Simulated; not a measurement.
Results of a calculation; reference values are marked as such.
Species: Lr II. Configuration: [Rn] 5f14 7s2 (the NIST ground configuration).

Code: a radial shooting solver on a logarithmic mesh with Libxc functionals. Model: Dirac Kohn-Sham, PBE, spin-unpolarised, spherical densities, finite nucleus; Fermi nuclear charge, rms radius 5.95 fm (estimated from 0.836 A^(1/3) + 0.57 fm).

Energy parts (hartree):
total: -37726.3184
kinetic: 49650.3851
electron-nucleus: -100583.8203
Hartree: 13801.3123
exchange-correlation: -594.1956

Orbitals (lengths in bohr, moments of r in powers of bohr):
1s1/2: occ. 2; eigenvalue (hartree) -5632.165; <r> 0.01143; small-component weight 1.67e-01
2s1/2: occ. 2; eigenvalue (hartree) -1100.496; <r> 0.04704; small-component weight 4.03e-02
2p1/2: occ. 2; eigenvalue (hartree) -1067.513; <r> 0.03733; small-component weight 4.06e-02
2p3/2: occ. 4; eigenvalue (hartree) -816.5131; <r> 0.04918; small-component weight 3.25e-02
3s1/2: occ. 2; eigenvalue (hartree) -287.5835; <r> 0.1234; small-component weight 1.40e-02
3p1/2: occ. 2; eigenvalue (hartree) -271.9853; <r> 0.1149; small-component weight 1.41e-02
3p3/2: occ. 4; eigenvalue (hartree) -212.4735; <r> 0.1361; small-component weight 1.16e-02
3d3/2: occ. 4; eigenvalue (hartree) -187.9809; <r> 0.1165; small-component weight 1.15e-02
3d5/2: occ. 6; eigenvalue (hartree) -176.8266; <r> 0.1225; small-component weight 1.10e-02
4s1/2: occ. 2; eigenvalue (hartree) -78.05759; <r> 0.2656; small-component weight 5.32e-03
4p1/2: occ. 2; eigenvalue (hartree) -70.68276; <r> 0.2620; small-component weight 5.23e-03
4p3/2: occ. 4; eigenvalue (hartree) -54.31500; <r> 0.3018; small-component weight 4.30e-03
4d3/2: occ. 4; eigenvalue (hartree) -42.71892; <r> 0.2947; small-component weight 4.08e-03
4d5/2: occ. 6; eigenvalue (hartree) -39.86687; <r> 0.3059; small-component weight 3.87e-03
4f5/2: occ. 6; eigenvalue (hartree) -24.58799; <r> 0.2873; small-component weight 3.53e-03
4f7/2: occ. 8; eigenvalue (hartree) -23.78190; <r> 0.2926; small-component weight 3.44e-03
5s1/2: occ. 2; eigenvalue (hartree) -18.46080; <r> 0.5361; small-component weight 1.89e-03
5p1/2: occ. 2; eigenvalue (hartree) -15.34601; <r> 0.5500; small-component weight 1.78e-03
5p3/2: occ. 4; eigenvalue (hartree) -11.00032; <r> 0.6330; small-component weight 1.42e-03
5d3/2: occ. 4; eigenvalue (hartree) -6.45035; <r> 0.6869; small-component weight 1.19e-03
5d5/2: occ. 6; eigenvalue (hartree) -5.81439; <r> 0.7147; small-component weight 1.11e-03
6s1/2: occ. 2; eigenvalue (hartree) -2.87023; <r> 1.176; small-component weight 4.62e-04
6p1/2: occ. 2; eigenvalue (hartree) -1.91917; <r> 1.301; small-component weight 3.74e-04
6p3/2: occ. 4; eigenvalue (hartree) -1.24065; <r> 1.583; small-component weight 2.49e-04
5f5/2: occ. 6; eigenvalue (hartree) -0.76971; <r> 0.9751; small-component weight 6.38e-04
5f7/2: occ. 8; eigenvalue (hartree) -0.67217; <r> 1.010; small-component weight 6.03e-04
7s1/2: occ. 2; eigenvalue (hartree) -0.42050; <r> 3.186; small-component weight 5.81e-05

The highest occupied level is 7s1/2 at -11.442 eV. For comparison, the ionisation energy in NIST's Atomic Spectra Database is 14.54 eV (theoretical). In exact Kohn-Sham theory the highest level is minus the ionisation energy, but local and semilocal functionals leave it too shallow, through self-interaction and a potential that decays too fast; potentials with the right tail come closer. Summed over all electrons, <r^2> = 70.20 bohr^2, which gives a Langevin (diamagnetic) susceptibility term of -55.6 x 10^-6 cm^3/mol. The density falls to 0.001 e/bohr^3 at r = 4.57 bohr.

Time and hardware: the calculation behind this took 0.19 s (wall time) on one thread (processor not recorded).
